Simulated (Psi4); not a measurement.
Psi4 was given this input:
```
memory 2 GB

molecule {
0 2
C     0.59737945   -1.24389983    0.41187351
C    -0.70921307   -1.22109538    0.37144964
C    -1.34691956   -0.03052701   -0.34401669
C    -0.53102724    1.22857817   -0.03894115
C     0.94446374    1.00106497   -0.20884067
C     1.47466367   -0.21626225   -0.02343146
H    -1.35570751   -1.98796207    0.76434104
H    -1.35155429   -0.22507356   -1.42182816
H    -2.37834346    0.09260023   -0.01297965
H    -0.85794667    2.04366425   -0.68752766
H    -0.71554194    1.53865714    0.99803166
H     1.55861705    1.84897702   -0.47555728
H     2.52439470   -0.41801511   -0.17303913
}

set {
  basis def2-sv(p)
  reference uks
}

energy('tpss')
print_variables()
```

Problem. What is the computed dipole moment (Psi4 with TPSS/def2-SV(P))?

Solution. 1.31 D

Problem. Estimate the total energy that TPSS/def2-SV(P) returns for this input.

Solution. -232.5979 Eh

These values belong to the state on which the SCF converged, which isn't shown to be the lowest.

Problem. Roughly what does it cost on one core?

Solution. very roughly 2.0 core-minutes.
